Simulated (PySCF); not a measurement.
The vertical singlet excitations below were computed for one of the candidates. Method: PySCF, TDDFT B3LYP/def2-SVPD, vertical, gas phase, core orbitals frozen in the response. Geometries: GFN2-xTB, one conformer each.

| state | E (eV) | f | main configurations (H = HOMO, L = LUMO) |
| --- | --- | --- | --- |
| S1 | 4.28 | 0.0024 | H-1→L (98%) |
| S2 | 4.72 | 0.172 | H→L (94%) |
| S3 | 4.79 | 0.0013 | H→L+1 (95%) |
| S4 | 5.26 | 0.018 | H-1→L+1 (80%), H-2→L (12%) |
| S5 | 5.39 | 0.026 | H→L+2 (94%) |
| S6 | 5.98 | 0.0080 | H-1→L+2 (81%), H-1→L+4 (8%) |
| S7 | 6.10 | 0.0025 | H→L+3 (92%) |
| S8 | 6.14 | 0.0081 | H-2→L (43%), H→L+4 (39%) |

Triplets computed (Tamm–Dancoff): 3.33, 3.56, 4.62 eV.

Orbital energies (eV): HOMO-3 -9.24, HOMO-2 -7.84, HOMO-1 -6.65, HOMO -6.18, LUMO -1.05, LUMO+1 -0.30, LUMO+2 0.05.

Question: Which candidate is it? All have the formula C4H7N3S.
A. `CSc1cn(C)nn1`
B. `CN(C)c1cnns1`
C. `CSc1n[nH]nc1C`

Answer: B. Its S1, at 4.28 eV, is the lowest among the candidates; the nearest of the others has S1 at 4.83 eV. S1 is HOMO-1→LUMO (98%). Löwdin shares by element: HOMO nitrogen 46% or more, carbon 28% or more (atoms not listed hold the other 26%); LUMO nitrogen 41% or more, sulfur 22%, carbon 18% or more (atoms not listed hold the other 19%). At the same level the other candidates give, for their lowest levels:
- `CSc1n[nH]nc1C`: 5.15 eV (f 0.000); 5.19 eV (f 0.091); 5.72 eV (f 0.023); 5.94 eV (f 0.000); 6.37 eV (f 0.000); T1 4.08 eV; HOMO -6.08, LUMO -0.35 eV
- `CSc1cn(C)nn1`: 4.83 eV (f 0.044); 5.02 eV (f 0.000); 5.44 eV (f 0.000); 5.64 eV (f 0.003); 5.83 eV (f 0.020); T1 3.85 eV; HOMO -5.89, LUMO -0.47 eV

Shape of the structure used: `[CH3:1][N:2]([CH3:3])[c:4]1[cH:5][n:6][n:7][s:8]1`: C1–N2–C4–C5 -17°.

Cost: 3 timed runs behind this (TDDFT B3LYP/def2-SVPD; inputs of 15 atoms) needed 45 to 91 s of wall time each, on one thread of Arm Neoverse V2 or Intel Xeon Platinum 8488C (where recorded). Some hosts were shared, so the times are rough.
